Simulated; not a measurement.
Hf+, configuration [Kr] 4d10 4f14 5s2 5p5.75 5d1 6s2 7s0.25 (fractional occupations, a model configuration). Calculated with a radial shooting solver on a logarithmic mesh with Libxc functionals: Dirac Kohn-Sham, PBE, spin-unpolarised, spherical densities, finite nucleus; open shells are shared between the two j in proportion to 2j + 1; Fermi nuclear charge, rms radius 5.347 fm.

Unscreened Slater integrals over Kohn-Sham orbitals (eV). Large and small components are both included. Empty in this configuration: 6p1/2.

| integral | value |
|---|---|
| F0(7s1/2,7s1/2) | 3.3611 |
| F0(7s1/2,5d5/2) | 4.3552 |
| G2(7s1/2,5d5/2) | 0.28039 |
| F0(7s1/2,5d3/2) | 4.3666 |
| G2(7s1/2,5d3/2) | 0.27310 |
| F0(7s1/2,6s1/2) | 4.1900 |
| G0(7s1/2,6s1/2) | 0.23425 |
| F0(7s1/2,6p1/2) | 4.0681 |
| G1(7s1/2,6p1/2) | 0.46787 |
| F0(5d5/2,5d5/2) | 11.650 |
| F2(5d5/2,5d5/2) | 5.9173 |
| F4(5d5/2,5d5/2) | 3.8501 |
| F0(5d5/2,5d3/2) | 11.831 |
| F2(5d5/2,5d3/2) | 6.0082 |
| G2(5d5/2,5d3/2) | 6.0035 |
| G4(5d5/2,5d3/2) | 3.9080 |
| F0(5d5/2,6s1/2) | 9.1564 |
| G2(5d5/2,6s1/2) | 2.9097 |
| F0(5d5/2,6p1/2) | 7.8303 |
| G3(5d5/2,6p1/2) | 1.5157 |
| F0(5d3/2,5d3/2) | 12.022 |
| F2(5d3/2,5d3/2) | 6.1117 |
| F0(5d3/2,6s1/2) | 9.2298 |
| G2(5d3/2,6s1/2) | 2.7681 |
| F0(5d3/2,6p1/2) | 7.8745 |
| G1(5d3/2,6p1/2) | 1.9393 |
| F0(6s1/2,6s1/2) | 8.0528 |
| F0(6s1/2,6p1/2) | 7.1725 |
| G1(6s1/2,6p1/2) | 4.6371 |
| F0(6p1/2,6p1/2) | 6.5675 |

The run behind this took 0.23 s of wall time on one thread (processor not recorded).
